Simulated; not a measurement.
One elementary step

Start structure (Si3H8O, closed shell), relaxed at PBE0-D4/def2-TZVP:

Si1  (-1.596, -1.034, 0.039)
Si2  (0.656, -1.817, 0.073)
H3  (-1.676, 1.109, -1.302)
O4  (-1.173, 0.858, -0.524)
Si5  (0.204, 1.752, -0.090)
H6  (-1.519, -0.586, 1.491)
H7  (1.229, -2.041, -1.289)
H8  (1.703, -1.063, 0.834)
H9  (0.552, -3.159, 0.724)
H10  (0.314, 1.632, 1.374)
H11  (1.377, 1.206, -0.803)
H12  (-0.071, 3.143, -0.527)
(Å)

The step: Si₂H₄ ([SiH][SiH3]) + SiH₄O ([OH][SiH3]) → Si₃H₈O ([SiH3][O][SiH2][SiH3]); bonds formed: Si1–H3; dative contacts that become bonds: Si1–O4; bonds broken: H3–O4. Computed with an electronic-structure code (basis: def2-TZVPP and def2-QZVPP); correlated methods freeze the cores. Extrapolation: Hartree–Fock as exp(−7.88 √X), correlation as X^−2.97. Energies below are by CCSD(T) at an estimated basis limit (MP2 extrapolated from triple and quadruple zeta, plus CCSD(T) − MP2 in triple zeta).

Question: What are the electronic barrier and the energy of the step, from the start structure to the end structure? (To be estimated.)

Answer: The calculation gives: Barrier 87.6 kJ/mol; step energy -257.5 kJ/mol (downhill); reverse barrier, their difference, 345.1 kJ/mol. Barrier and step energy count from the start structure, the reverse barrier from the end structure.

The saddle point: One imaginary mode of 1530i cm⁻¹.
```
  pair  start (Å)  saddle (Å)  end (Å)
Si1–H3       2.53        1.65     1.49
Si1–O4       2.02        1.90     1.64
 H3–O4       0.96        1.22     2.54
```

Zero-point energy (harmonic, PBE0-D4): ZPE is 190.7 kJ/mol at the start and 177.4 kJ/mol at the saddle, so the barrier goes from 87.6 to 74.4 kJ/mol.

The T1 diagnostic stays at or below 0.015. The restricted Hartree–Fock reference is unstable towards an unrestricted one at one or more of these structures.

Losses and insertions of silylenes and their heavier kin drive the gas-phase chemistry of silicon and germanium vapour deposition.

Labels in which every atom is bracketed show which atoms are joined, not bond orders.

For scale, one of the runs: CCSD(T)/def2-TZVPP, 269 basis functions, launched by `dft run in.yaml --threads 4 --pin off --events-out ev --progress --plain --max-ram 9574MiB`. Time: 2.2 min of wall clock on 4 CPU threads of an Arm Neoverse V2; the host was shared. Peak host memory: 6.2 GiB.
